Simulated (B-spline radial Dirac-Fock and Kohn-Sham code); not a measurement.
The Hg-like isoelectronic sequence (80 electrons), Z = 80 to 94

Method: Dirac-Fock ΔSCF + Breit + QED. Computed with a radial atomic solver. Binding energies in eV, tabulated ground configurations ([Xe] 4f14 5d10 6s2 throughout). Correlation and solid-state effects are left out.

```tsv
ion	2p1/2	3d5/2	4d5/2	4f7/2	outermost level	NIST ionisation energy
Hg	14216.1	2303.1	368.9	104.9	8.51 (6s)	10.4375
Tl⁺	14713.4	2404.6	404.0	132.0	18.37 (6s)	20.4283
Pb²⁺	15224.6	2510.0	441.8	161.7	29.78 (6s)	31.9373
Bi³⁺	15749.9	2619.2	482.1	194.0	42.56 (6s)	45.37 ± 0.06
Po⁴⁺	16289.4	2732.0	524.7	228.4	56.60 (6s)	57 ± 1.9
At⁵⁺	16843.2	2848.2	569.4	265.0	71.84 (6s)	72 ± 2
Rn⁶⁺	17411.6	2967.7	616.3	303.7	88.23 (6s)	88 ± 2
Fr⁷⁺	17995.0	3090.5	665.2	344.4	105.7 (6s)	106 ± 2.1
Ra⁸⁺	18593.6	3216.6	716.1	387.1	124.3 (6s)	124 ± 2.2
Ac⁹⁺	19207.9	3345.9	769.0	431.6	144.0 (6s)	143.9 ± 2.2
Th¹⁰⁺	?	?	?	?	?	?
Pa¹¹⁺	20484.5	3614.0	880.4	526.4	186.5 (6s)	187 ± 2.5
U¹²⁺	21147.6	3752.8	939.0	576.5	209.4 (6s)	210 ± 3
Np¹³⁺	21828.2	3894.6	999.4	628.5	233.2 (6s)	233 ± 3
Pu¹⁴⁺	22526.2	4039.6	1061.7	682.2	258.2 (6s)	258 ± 3
```

**Question.** Fill in the row of Th¹⁰⁺.

**Answer.** 2p1/2 19838.0, 3d5/2 3478.4, 4d5/2 823.8, 4f7/2 478.1, outermost 164.7 (6s), NIST 165 ± 2.4 eV.

NIST's values are for the lowest levels; a dash marks a value that is missing or belongs to another shell. Their kind here: measured, theoretical.
